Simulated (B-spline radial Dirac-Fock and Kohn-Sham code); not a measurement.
**Magnetic form factor of the 3d shell of No⁷⁶⁺**

System: No⁷⁶⁺, [Ar] 3d8.

The run's input, task.json:

```json
{"items": [{
  "Z": 102,
  "q": 76,
  "cfg": [[1, 0, 2], [2, 0, 2], [2, 1, 6], [3, 0, 2], [3, 1, 6], [3, 2, 8]],
  "A": 259,
  "rrms": 5.8989,
  "do": ["scatter"],
  "s": [0.0, 0.03, 0.04, 0.05, 0.07, 0.09, 0.12, 0.15, 0.2, 0.25, 0.33, 0.42, 0.54, 0.7, 0.91, 1.17, 1.51, 1.95, 2.52, 3.25, 4.2, 5.42, 7.0],
  "pz": [0, 0.1, 0.2, 0.3, 0.4, 0.5, 0.6, 0.8, 1.0, 1.2, 1.4, 1.6, 1.8, 2.0, 2.5, 3.0, 4.0, 5.0, 7.0, 10.0, 15.0, 20.0, 30.0, 40.0, 60.0, 100.0],
  "hv_scatter": [1000, 2000, 5000, 8047.8, 20000, 30000, 50000, 1000000]
}]}
```

Command: `python xray_run.py task.json out`

These are calculated numbers from a B-spline atomic structure program; the model is Dirac-Fock densities. ⟨j_K⟩ is the integral of the 3d radial density with the spherical Bessel function j_K(4πsr), s = sin θ/λ.

```
s (Å⁻¹)    ⟨j0⟩    ⟨j2⟩    ⟨j4⟩
      0  1.0000  0.0000  0.0000
   0.03  0.9999  0.0000  0.0000
   0.04  0.9998  0.0001  0.0000
   0.05  0.9997  0.0001  0.0000
   0.07  0.9994  0.0002  0.0000
   0.09  0.9991  0.0004  0.0000
   0.12  0.9983  0.0007  0.0000
   0.15  0.9974  0.0010  0.0000
    0.2  0.9954  0.0018  0.0000
   0.25  0.9928  0.0029  0.0000
   0.33  0.9875  0.0050  0.0000
   0.42  0.9799  0.0080  0.0000
   0.54  0.9670  0.0131  0.0001
    0.7  0.9451  0.0217  0.0002
   0.91  0.9090  0.0357  0.0005
   1.17  0.8541  0.0564  0.0014
   1.51  0.7690  0.0872  0.0037
```

Radial moments of the shell: ⟨r²⟩ = 0.01564, ⟨r⁴⟩ = 0.0004120, ⟨r⁶⟩ = 1.641e-05 in powers of bohr.
